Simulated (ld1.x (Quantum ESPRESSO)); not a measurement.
hydrogen PAW: all-electron and pseudo phase curves

```
Element                 : H
Generator               : ld1.x (Quantum ESPRESSO) 7.5
Type                    : PAW
Functional              : PBEsol
Relativity              : scalar-relativistic
Frozen core             : none
Valence charge          : 1
Reference configuration : 1s1
Partial waves           : 1s (bound): rcut 0.75, rcutus 1.00 bohr; 1s channel at -0.1 Ry: rcut 0.75, rcutus 1.00 bohr
Local potential         : all-electron potential smoothed inside 0.90 bohr (lloc = -2)
Core correction         : none
Augmentation charge     : BESSEL, radius 0.75 bohr
```

The phase is arctan(r·u′/u) with u = r·R(r), unwrapped; energies in Ry, scanned from -2 to 5 Ry. A pole is an energy at which the radial function vanishes at the test radius. The pseudo phase is shifted by a multiple of π to meet the all-electron one at the reference energy, and phase errors are pseudo minus all-electron; the curves can meet again beyond the range given. Levels narrower than the energy grid can be missing from the lists of poles.

| channel | radius (bohr) | reference energy (Ry) | poles, all-electron | poles, pseudo | unbroken range about the reference energy with phases within 0.05 rad | phase error 1 Ry above the reference energy (rad) |
| --- | --- | --- | --- | --- | --- | --- |
| s | 1.10 | -0.47 | 4.16 | 4.16 | the whole range | -0.000 |

Phases in the s channel:

```
E (Ry)  all-electron  pseudo
 -2.00         0.721   0.720
 -1.52         0.562   0.562
 -1.04         0.337   0.337
 -0.56         0.028   0.028
 -0.08        -0.336  -0.336
  0.40        -0.676  -0.676
  0.88        -0.939  -0.939
  1.36        -1.125  -1.125
  1.84        -1.257  -1.258
  2.32        -1.354  -1.355
  2.80        -1.429  -1.429
  3.28        -1.488  -1.488
  3.76        -1.536  -1.536
  4.24        -1.577  -1.578
  4.72        -1.614  -1.614
```

The run behind this needed 1.1 s of wall time on one thread (processor not recorded).
